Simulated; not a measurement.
All-electron atom: Mo3+ in [Kr] 4d3. Method: Dirac Kohn-Sham, PBE, spin-unpolarised, spherical densities, finite nucleus; open shells fill j = l - 1/2 first; Fermi nuclear charge, rms radius 4.4091 fm; computed with a radial shooting solver on a logarithmic mesh with Libxc functionals.

Spin-orbit splittings of the eigenvalues, e(l+1/2) - e(l-1/2), with zeta = 2 splitting/(2l+1) and mean radii in bohr:

| shell | occ. | splitting (eV) | zeta (eV) | <r> j=l-1/2 | <r> j=l+1/2 |
|---|---|---|---|---|---|
| 2p | 6 | 106.6 | 71.04 | 0.1308 | 0.1353 |
| 3p | 6 | 17.55 | 11.70 | 0.4233 | 0.4338 |
| 3d | 10 | 3.324 | 1.330 | 0.4131 | 0.4166 |
| 4p | 6 | 2.581 | 1.721 | 1.193 | 1.221 |
| 4d | 3 | 0.2864 | 0.1146 | 1.603 | 1.615 |

The run behind this took 0.1 s of wall time on one thread (processor not recorded).
